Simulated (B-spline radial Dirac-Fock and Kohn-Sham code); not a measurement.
Form factor and incoherent scattering function of Ra⁷⁰⁺

System: radium as Ra⁷⁰⁺, configuration [Ne] 3s2 3p6.

Input of the calculation (task.json; shells as n, l, electrons):

```json
{"items": [{
  "Z": 88,
  "q": 70,
  "cfg": [[1, 0, 2], [2, 0, 2], [2, 1, 6], [3, 0, 2], [3, 1, 6]],
  "A": 226,
  "rrms": 5.7211,
  "do": ["scatter"],
  "s": [0.0, 0.09, 0.11, 0.13, 0.16, 0.19, 0.24, 0.29, 0.35, 0.42, 0.51, 0.61, 0.74, 0.9, 1.09, 1.31, 1.59, 1.92, 2.33, 2.82, 3.41, 4.13, 5.0],
  "pz": [0, 0.1, 0.2, 0.3, 0.4, 0.5, 0.6, 0.8, 1.0, 1.2, 1.4, 1.6, 1.8, 2.0, 2.5, 3.0, 4.0, 5.0, 7.0, 10.0, 15.0, 20.0, 30.0, 40.0, 60.0, 100.0],
  "hv_scatter": [1000, 2000, 5000, 8047.8, 10000, 20000, 200000, 1000000]
}]}
```

Command: `python xray_run.py task.json out`

Calculated with a radial B-spline solver, using configuration-average Dirac-Fock orbitals. f₀ is the Fourier transform of the spherical electron density, S the Waller-Hartree incoherent function, and s = sin θ/λ.

```
s (Å⁻¹)      f₀       S
      0  18.000   0.000
   0.09  17.986   0.016
   0.11  17.979   0.024
   0.13  17.971   0.033
   0.16  17.956   0.050
   0.19  17.938   0.070
   0.24  17.901   0.111
   0.29  17.855   0.162
   0.35  17.790   0.235
   0.42  17.698   0.336
   0.51  17.558   0.490
   0.61  17.373   0.691
   0.74  17.089   0.995
    0.9  16.679   1.426
   1.09  16.116   2.002
   1.31  15.382   2.725
   1.59  14.360   3.687
   1.92  13.099   4.811
   2.33  11.562   6.118
   2.82   9.915   7.494
   3.41   8.334   8.876
   4.13   6.995  10.210
      5   5.985  11.429
```

f₀ starts at the number of electrons, 18, and has fallen to half at s ≈ 3.16 Å⁻¹. The sum of ⟨r²⟩ over the electrons is 0.2352 bohr².
